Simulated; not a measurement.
Values are calculated unless marked as measured or tabulated.
All-electron atom: the tantalum ion Ta3+ in [Kr] 4d10 4f14 5s1.5 5p6 5d2 6d0.5 (fractional occupations, a model configuration). Code: a radial shooting solver on a logarithmic mesh with Libxc functionals. Model: scalar-relativistic Kohn-Sham, r2SCAN, spin-unpolarised, spherical densities, finite nucleus; meta-GGA in the generalised Kohn-Sham scheme; Fermi nuclear charge, rms radius 5.3507 fm.

Radial electron density D(r) = 4 pi r^2 rho(r):

```
   r/bohr * D(r) (the largest magnitude, 130, reaches the edge; | marks zero)
 0.003898 |                   *
 0.005326 |                           *
 0.007334 |                                  *
  0.01002 |                                        *
   0.0138 |                                         *
  0.01885 |                                      *
  0.02575 |                                     *
  0.03547 |                                           *
  0.04845 |                                                     *
  0.06672 |                                                      *
  0.09115 |                                            *
   0.1255 |                                              *
   0.1715 |                                                  *
   0.2343 |                                  *
   0.3226 |                         *
   0.4408 |                              *
    0.607 |                   *
   0.8293 |         *
    1.142 |     *
     1.56 |  *
    2.131 |*
    2.935 *
     4.01 *
    5.522 *
    7.544 *
    10.39 *
```

D(r) has 4 maxima, at r = 0.0126, 0.0573, 0.160, 0.427 bohr, and minima at 0.0244, 0.104, 0.303 bohr, inside which lie 1.91, 11.04, 29.88 electrons.

Timing: the run behind this took 0.21 s of wall time on one thread (processor not recorded).
